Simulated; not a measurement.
C3H5CuN2O⁺, that is Cu(IH)(OH) with one electron fewer. Total charge 1; doublet. Geometry r2SCAN-D4/def2-SVP, that of the neutral singlet.

```xyz
12

Cu   -0.0288   -1.9382   -0.9256
C    -0.0235   -0.2656   -0.1658
N    -0.4984    0.9096   -0.6809
C    -0.3242    1.9840    0.1726
C     0.2835    1.4848    1.2861
N     0.4532    0.1317    1.0532
H    -0.9259    0.9574   -1.5980
H    -0.6407    2.9943   -0.0730
H     0.6020    1.9738    2.2029
H     0.8805   -0.5216    1.6984
O    -0.0863   -3.5062   -1.7543
H     0.3087   -4.2039   -1.2157
```

Question: Estimate the α-spin orbital energies around the gap (eV) with PBE-D4/def2-TZVP, PBE0-D4/def2-TZVP, r2SCAN0-D4/def2-TZVP.

Answer: 
```json
{"orbital": "HOMO−5", "PBE-D4/def2-TZVP": "-12.13", "PBE0-D4/def2-TZVP": "-14.83", "r2SCAN0-D4/def2-TZVP": "-15.12"}
{"orbital": "HOMO−4", "PBE-D4/def2-TZVP": "-12.06", "PBE0-D4/def2-TZVP": "-14.56", "r2SCAN0-D4/def2-TZVP": "-15.03"}
{"orbital": "HOMO−3", "PBE-D4/def2-TZVP": "-12.05", "PBE0-D4/def2-TZVP": "-14.25", "r2SCAN0-D4/def2-TZVP": "-14.56"}
{"orbital": "HOMO−2", "PBE-D4/def2-TZVP": "-11.86", "PBE0-D4/def2-TZVP": "-14.22", "r2SCAN0-D4/def2-TZVP": "-14.39"}
{"orbital": "HOMO−1", "PBE-D4/def2-TZVP": "-11.21", "PBE0-D4/def2-TZVP": "-13.11", "r2SCAN0-D4/def2-TZVP": "-13.32"}
{"orbital": "HOMO", "PBE-D4/def2-TZVP": "-11.12", "PBE0-D4/def2-TZVP": "-12.10", "r2SCAN0-D4/def2-TZVP": "-12.17"}
{"orbital": "LUMO", "PBE-D4/def2-TZVP": "-6.37", "PBE0-D4/def2-TZVP": "-5.26", "r2SCAN0-D4/def2-TZVP": "-5.15"}
{"orbital": "LUMO+1", "PBE-D4/def2-TZVP": "-5.49", "PBE0-D4/def2-TZVP": "-4.19", "r2SCAN0-D4/def2-TZVP": "-3.93"}
{"orbital": "LUMO+2", "PBE-D4/def2-TZVP": "-4.92", "PBE0-D4/def2-TZVP": "-4.08", "r2SCAN0-D4/def2-TZVP": "-3.88"}
{"orbital": "LUMO+3", "PBE-D4/def2-TZVP": "-4.54", "PBE0-D4/def2-TZVP": "-3.70", "r2SCAN0-D4/def2-TZVP": "-3.42"}
{"orbital": "LUMO+4", "PBE-D4/def2-TZVP": "-3.90", "PBE0-D4/def2-TZVP": "-2.92", "r2SCAN0-D4/def2-TZVP": "-2.38"}
{"orbital": "LUMO+5", "PBE-D4/def2-TZVP": "-2.78", "PBE0-D4/def2-TZVP": "-1.80", "r2SCAN0-D4/def2-TZVP": "-1.09"}
{"orbital": "β HOMO", "PBE-D4/def2-TZVP": "-10.94", "PBE0-D4/def2-TZVP": "-12.02", "r2SCAN0-D4/def2-TZVP": "-12.07"}
{"orbital": "β LUMO", "PBE-D4/def2-TZVP": "-10.39", "PBE0-D4/def2-TZVP": "-9.37", "r2SCAN0-D4/def2-TZVP": "-9.16"}
```

Wall time of the runs with 12 atoms in the input: PBE-D4/def2-TZVP single point, 5.5 s; PBE0-D4/def2-TZVP single point, 24 s; r2SCAN0-D4/def2-TZVP single point, 32 s. They ran on 4 threads of Intel Xeon Platinum 8223CL. Launch command: `dft run in.yaml --threads 4 --pin off --events-out ev --progress --plain --max-ram 8704MiB`. This isn't a like-for-like benchmark. The hosts were shared, and the program was a development build.
